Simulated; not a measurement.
`C=N[CH](O)[GeH3]` → `[GeH2]` + `C=NCO`  (germylene formation by 1,1-elimination)

Program: an electronic-structure code. Geometries: PBE0-D4/def2-TZVP. ΔE: electronic, gas phase. CCSD(T)/CBS is the MP2 limit (def2-TZVPP, def2-QZVPP) plus CCSD(T) − MP2 in def2-TZVPP, frozen cores. For Ge outer-core shells are correlated without core-valence functions, which leaves a few kJ/mol of doubt a bond. Scalar relativity is left out up to krypton. One conformer a species, not always the lowest.

| species | HF/def2-TZVPP energy (Eh) |
| --- | --- |
| `C=N[CH](O)[GeH3]` | -2284.52279 |
| `[GeH2]` | -2076.47627 |
| `C=NCO` | -208.00874 |

Problem. Work out ΔE.

Solution. ΔE = (-2076.47627) + (-208.00874) − (-2284.52279) = 0.03778 Eh = +23.7 kcal/mol. CCSD(T)/CBS gives +34.4 kcal/mol.

Largest T1 diagnostic among the species: 0.012.

From PBE to PBE0 (25 % exact exchange), in def2-TZVPP and without D4, ΔE moves by +1.2 kcal/mol. In def2-TZVPP, CCSD(T) changes the Hartree–Fock value by +11.3 kcal/mol (the triples alone add +1.8 kcal/mol) and MP2 changes it by +15.5 kcal/mol.

Wall-clock times of runs on species here: PBE0-D4/def2-TZVP vibrational analysis (3 runs), 3 s to 2.6 min each. They ran on 2 to 4 threads of Arm Neoverse V1 or Intel Xeon Platinum 8488C (where recorded). Some shared hosts; development build.
